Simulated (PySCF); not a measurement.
C2H8B2.
SMILES: `BB(C)C`

A PySCF run (density fitting, gas phase, GFN2-xTB geometry) gave HOMO -7.74 eV, LUMO -1.60 eV, dipole 0.60 D.

**Question.** Which of these levels was it?
A. PBE/6-31G
B. CAM-B3LYP/pcSseg-1
C. B97-2/ANO-RCC-VDZP
D. X3LYP/pcSseg-1
E. BHandHLYP/def2-SVPD

**Answer.** D. It is X3LYP/pcSseg-1. All candidates on this geometry:

```csv
level and settings,kind,basis functions,SCF cycles,E (Eh),HOMO (eV),LUMO (eV),dipole (D)
"PBE/6-31G, start guess huckel",GGA,52,11,-130.4458,-6.21,-2.05,0.84
"X3LYP/pcSseg-1, damping 0.2 at the start, DIIS from the seventh cycle, start guess vsap",global hybrid,108,21,-130.6072,-7.74,-1.60,0.60
"B97-2/ANO-RCC-VDZP, grid level 1, damping 0.2 at the start, DIIS from the seventh cycle",global hybrid,96,12,-130.6866,-7.53,-1.32,0.60
BHandHLYP/def2-SVPD,global hybrid,144,10,-130.5184,-9.18,-0.47,0.51
CAM-B3LYP/pcSseg-1,range-separated hybrid,108,11,-130.5830,-9.32,-0.36,0.56
```

The nearest other candidate, by the summed differences of HOMO and LUMO, is B97-2/ANO-RCC-VDZP: its HOMO differs by +0.21 eV and its LUMO by +0.28 eV. Cycle counts include a coarse-grid stage where the run had one. ANO-RCC sets were contracted for a scalar-relativistic Hamiltonian, but ran non-relativistically here.

Time and hardware: 5 timed runs behind this (inputs of 12 atoms) needed 21 to 65 s of wall time each (median 54 s), on one thread of Intel Xeon at 2.5 GHz. Of these: PBE/6-31G NMR shielding, 21 s; BHandHLYP/def2-SVPD indirect spin-spin coupling, 65 s. The times give a sense of scale, and aren't a controlled comparison. The hosts were shared with other jobs, which can slow a run.
